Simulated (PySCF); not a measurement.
An unknown gives this computed stick spectrum. Computed with PySCF 2.14.0, density-fitted response routines, TDDFT B3LYP/def2-SVPD, vertical, gas phase, core orbitals frozen in the response. Geometries: GFN2-xTB, one conformer each.

| state | λ (nm) | f |
| --- | --- | --- |
| S1 | 177.5 | 0.0074 |
| S2 | 174.3 | 0.0099 |
| S3 | 171.8 | 0.043 |
| S4 | 168.6 | 0.029 |
| S5 | 165.5 | 0.0055 |
| S6 | 162.9 | 0.010 |
| S7 | 161.6 | 0.074 |
| S8 | 159.6 | 0.016 |

Triplets computed (Tamm–Dancoff): 6.77, 6.87, 7.10 eV.

Orbital energies (eV): HOMO-3 -9.63, HOMO-2 -9.38, HOMO-1 -7.79, HOMO -7.65, LUMO 0.28, LUMO+1 0.41, LUMO+2 0.74.

Problem. Which candidate is it?
A. `FC(F)(F)SC[SiH3]`
B. `CCS[Si](F)(F)F`
C. `CC[C@@H]1C[C@]1(F)[SiH3]`

Solution. C. Its S1, at 6.98 eV, is the highest among the candidates; the nearest of the others has S1 at 5.70 eV. S1 is HOMO→LUMO (70%), HOMO→LUMO+1 (20%). Löwdin shares by element: HOMO carbon 58% or more, fluorine 16% (atoms not listed hold the other 26%); LUMO silicon 32%, hydrogen 25% or more (atoms not listed hold the other 43%). At the same level the other candidates give, for their lowest levels:
- `CCS[Si](F)(F)F`: 218 nm (f 0.002); 193 nm (f 0.030); 166 nm (f 0.007); 164 nm (f 0.012); 160 nm (f 0.048); T1 5.29 eV; HOMO -7.73, LUMO -0.75 eV
- `FC(F)(F)SC[SiH3]`: 234 nm (f 0.004); 194 nm (f 0.018); 188 nm (f 0.006); 179 nm (f 0.022); 171 nm (f 0.039); T1 4.84 eV; HOMO -7.16, LUMO -0.59 eV

Shape of the structure used: `[CH3:1][CH2:2][C@@H:3]1[CH2:4][C@:5]1([F:6])[SiH3:7]`: C1–C2–C3–C4 -84°.

Without π bonds the low states are Rydberg-like; a valence basis with one diffuse set may place them up to an eV too high.

Cost: 3 timed runs behind this (TDDFT B3LYP/def2-SVPD; inputs of 12 to 18 atoms) took 48 to 86 s of wall time each, on one thread of Arm Neoverse V1 or Intel Xeon at 2.5 GHz. The hosts were shared with other jobs.
